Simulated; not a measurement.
A set of 12 reactions (group exchange), with CCSD(T)/CBS values in kJ/mol:

| reaction | ΔE |
| --- | --- |
| `B[SiH2]C(F)Cl` + `[SiH3]BCBr` → `B[SiH2]CB[SiH3]` + `FC(Cl)Br` | -47.7 |
| `C[SiH](S)[SiH2][AlH2]` + BH₃ → `B[SiH](C)S` + `[AlH2][SiH3]` | 74.2 |
| `OC[O][SnH3]` + `CC1=CC1C` → `CC1=C[CH]1[SnH3]` + `COCO` | 82.3 |
| `[SiH3]C(Cl)Br` + `CCO` → `CC(O)[SiH3]` + `ClCBr` | 16.1 |
| `C[SiH](F)F` + `C=N` → `C[SiH](F)C=N` + H–F | 163.4 |
| `[GeH3][GeH3]` + `CCl` → `Cl[CH2][GeH3]` + GeH₄ | 51.7 |
| `CC(=O)[Te][SiH3]` + `CC` → `CC[Te][SiH3]` + `CC=O` | 30.9 |
| `B/N=C\Cl` + `C[C@@H]1C[Si@@H]1F` → `B[C@@H]1C[Si@@H]1F` + `C/N=C/Cl` | 81.3 |
| `C#[C][SnH2][C]#C` + `CCOC` → `C#[C][SnH2][CH3]` + `C#CCOC` | 24.7 |
| `CC1=[C]([AlH2])N1` + `BC1(O)CC1` → `B[C]1([AlH2])CC1` + `CC1=C(O)N1` | 42.8 |
| `[O]=[V]([OH])([OH])[F]` + `COCC=S` → `C[O][V](=[O])([OH])[F]` + `OCC=S` | -17.2 |
| `B[SiH2]C(F)Cl` + `[OH][GeH3]` → `B[SiH2][GeH3]` + `OC(F)Cl` | 6.9 |

Computed with an electronic-structure code on PBE0-D4/def2-TZVP structures; ΔE is electronic, products minus reactants. CCSD(T)/CBS is the MP2 limit (def2-TZVPP, def2-QZVPP) plus CCSD(T) − MP2 in def2-TZVPP, frozen cores. This one scheme is used for every species. Double bonds are as drawn, so ΔE can hold a change between cis and trans. Functionals use def2-TZVPP. B3LYP here is the variant with VWN-RPA as its local correlation; programs differ in this. def2 core potentials past Kr. For Br, Ge, Sn, Te, V outer-core shells are correlated without core-valence functions, which leaves a few kJ/mol of doubt a bond. Scalar relativity is left out up to krypton. Each species was taken in one conformer, which may not be the lowest. Close contacts that the SMILES don't draw, and that count in the energies: Br···B 2.29 Å in `[SiH3]BCBr`; H···B 1.28 Å in `B[SiH2]CB[SiH3]`; Al···S 2.52 Å in `C[SiH](S)[SiH2][AlH2]`.

Question: Give the mean, mean absolute and largest difference (level minus CCSD(T)/CBS, kJ/mol) for: PBE-D4, r2SCAN-D4, PBE0-D4, B3LYP-D4, ωB97X-V, ωB97M-V, B2PLYP, PBE, r2SCAN, PBE0, MP2/def2-QZVPP, SCS-MP2/def2-QZVPP, MP2/CBS(def2), CCSD/CBS(def2). (An estimate is asked.)

Answer: The calculation gave: 
```tsv
level	mean	mean absolute	largest
PBE-D4	-5.2	13.6	-45.1
r2SCAN-D4	-1.3	9.5	-31.9
PBE0-D4	-4.5	9.5	-33.1
B3LYP-D4	0.5	5.0	12.3
ωB97X-V	-1.2	2.2	-5.2
ωB97M-V	-1.0	3.0	-12.9
B2PLYP	1.2	4.4	-9.5
PBE	-5.1	11.9	-38.0
r2SCAN	-1.3	9.3	-30.3
PBE0	-4.4	7.8	-27.2
MP2/def2-QZVPP	-0.1	3.4	-13.6
SCS-MP2/def2-QZVPP	1.9	4.3	12.7
MP2/CBS(def2)	-0.1	3.9	-14.8
CCSD/CBS(def2)	0.7	3.9	13.5
```

The largest T1 diagnostic in the set is 0.032, for `[O]=[V]([OH])([OH])[F]` (customary mark 0.02).

CCSD(T)/CBS is a level of theory with its own doubt, and the functionals carry their triple-zeta basis error, so these figures describe this set and don't rank the functionals.

Wall times of runs on species here (2 to 15 atoms): PBE-D4/def2-TZVPP single point (47 runs), 0.2 to 7 s each on 2 to 4 threads, plus one NVIDIA H100 GPU for 2 of the runs; B97M-V/def2-TZVPP single point (34 runs), 0.45 to 23 s each on 2 to 4 threads, plus one NVIDIA H100 GPU for one of the runs; MP2/def2-QZVPP single point (36 runs), 3.9 to 56 s each on 2 to 4 threads, plus one NVIDIA H100 GPU for 2 of the runs; PBE0-D4/def2-TZVP vibrational analysis (34 runs), 1.2 s to 5.8 min each on 2 to 4 threads, plus one NVIDIA H100 GPU for one of the runs. They ran on various AMD EPYC, Arm Neoverse and Intel Xeon processors (where recorded). Some hosts and some GPUs were shared, so the times are rough. The program was a development build.
